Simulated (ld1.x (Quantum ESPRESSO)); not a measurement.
## Pseudopotential generation for Po (Z = 84): PAW, PBEsol, scalar-relativistic.

```
Element                 : Po (Z = 84)
Generator               : ld1.x (Quantum ESPRESSO) 7.5
Type                    : PAW
Functional              : PBEsol
Relativity              : scalar-relativistic
Frozen core             : [Xe] 4f14
Valence charge          : 16
Reference configuration : 5d10 6s2 6p4
Partial waves           : 6s (bound): rcut 1.55, rcutus 2.00 bohr; 6s channel at 0.05 Ry: rcut 1.55, rcutus 2.00 bohr; 6p (bound): rcut 2.05, rcutus 2.45 bohr; 6p channel at 0.05 Ry: rcut 2.05, rcutus 2.45 bohr; 5d (bound): rcut 1.50, rcutus 1.60 bohr; 5d channel at -2.1 Ry: rcut 1.50, rcutus 1.60 bohr; 5f channel at 0.4 Ry: rcut 2.40, rcutus 2.70 bohr; 5f channel at 2.6 Ry: rcut 2.40, rcutus 2.70 bohr
Local potential         : all-electron potential smoothed inside 1.60 bohr (lloc = -1)
Core correction         : a·sin(br)/r model core, default radius (ld1.x builds one for every PAW set, though the input has nlcc=.false.)
Augmentation charge     : BG, radius 1.20 bohr
```

All-electron outer shells of the reference configuration (PBEsol, scalar-relativistic, ld1.x):

```json
{"shell": "5s", "level (eV)": "-171.91", "outermost node (bohr)": "0.43", "outermost maximum (bohr)": "0.76"}
{"shell": "5p", "level (eV)": "-106.14", "outermost node (bohr)": "0.47", "outermost maximum (bohr)": "0.83"}
{"shell": "5d", "level (eV)": "-33.20", "outermost node (bohr)": "0.50", "outermost maximum (bohr)": "0.99"}
{"shell": "6s", "level (eV)": "-16.97", "outermost node (bohr)": "0.96", "outermost maximum (bohr)": "1.79"}
{"shell": "6p", "level (eV)": "-5.65", "outermost node (bohr)": "1.11", "outermost maximum (bohr)": "2.30"}
```

Q: Does the generator finish with these settings?

A: Yes, a potential is produced and its reference levels are reproduced.

Q: Estimate the cutoffs (Ry, on a coarse ladder) from which the occupation-weighted sum of valence levels, in a spherical-Bessel basis at the reference potential, stays within 10 and 1 mRy of its value at 400 Ry.

A: 60 Ry and 100 Ry.

Q: Does the potential have ghost states?

A: Ghost state, extra bound levels that the all-electron valence spectrum of the same l lacks: s at -83.4 eV. A true bound ghost makes a file unfit for plane-wave use. The logarithmic derivative shows an extra or strongly shifted pseudo pole above the reference energy (p near 0.65 Ry).

Q: Is the overlap operator S = 1 + Σ q|β⟩⟨β| positive definite (Bessel basis up to 400 Ry)?

A: Yes: its lowest eigenvalue is 0.30 (s channel).

Q: Which valence shell sets the plane-wave cutoff?

A: 5d: its level needs 60 Ry to come within 1 mRy, against 10 Ry for 6s.

Its largest configuration-test error is -17 meV (5d10 6s2 6p3). Test run stopped at test 2 of 7 (negative rho).

Run time: the run behind this needed 2.4 s of wall time on one thread (processor not recorded).
